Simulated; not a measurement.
Reactions of `C[SiH2]B[NH][AlH2]`.

Program: an electronic-structure code. Geometries: PBE0-D4/def2-TZVP. ΔE: electronic, gas phase. CCSD(T)/CBS adds triple-zeta CCSD(T) − MP2 to the extrapolated MP2 energy (def2 sets, frozen cores). This one scheme is used for every species. For Se outer-core shells are correlated without core-valence functions, which leaves a few kJ/mol of doubt a bond. Scalar relativity is left out up to krypton. One conformer a species, not always the lowest.

(1) Order these by ΔE at CCSD(T)/CBS, lowest first. (Estimate.)
A. `C[SiH2]B[NH][AlH2]` + `C1N[SiH2]1` → `[AlH2][CH]1N[SiH2]1` + `C[SiH2]BN`
B. `C[SiH2]B[NH][AlH2]` + `OB(O)O` → `C[SiH2]OB(O)O` + `B[NH][AlH2]`
C. `C[SiH2]B[NH][AlH2]` + `SBS` → `[AlH2][S]BS` + `C[SiH2]BN`
D. `C[SiH2]B[NH][AlH2]` + H–F → `C[SiH2]F` + `B[NH][AlH2]`
E. `C[SiH2]B[NH][AlH2]` + `N=C[SiH3]` → `[AlH2]/[N]=C\[SiH3]` + `C[SiH2]BN`
F. `C[SiH2]B[NH][AlH2]` + `C=C=N` → `C=C=[N][AlH2]` + `C[SiH2]BN`
G. `C[SiH2]B[NH][AlH2]` + `CC[SeH]` → `CC[Se][SiH2]C` + `B[NH][AlH2]`
H. `C[SiH2]B[NH][AlH2]` + H₂ → `B[SiH2]C` + `[NH2][AlH2]`

Largest T1 diagnostic: 0.015, for `[AlH2]/[N]=C\[SiH3]`.

Answers

(1) D (-166.3 kJ/mol), B (-129.0 kJ/mol), G (-96.7 kJ/mol), F (-49.3 kJ/mol), C (-33.5 kJ/mol), E (-9.4 kJ/mol), A (+59.6 kJ/mol), H (+103.4 kJ/mol).

Wall times of runs on species here (2 to 15 atoms): PBE0-D4/def2-TZVP relaxation (20 runs), 0.15 s to 1.7 min each on 2 to 4 threads, plus one NVIDIA H100 GPU for 2 of the runs; PBE0-D4/def2-TZVP vibrational analysis (16 runs), 0.15 s to 3.2 min each on 2 to 4 threads. They ran on various AMD EPYC and Arm Neoverse processors (where recorded). Some hosts and some GPUs were shared, and the program was a development build.
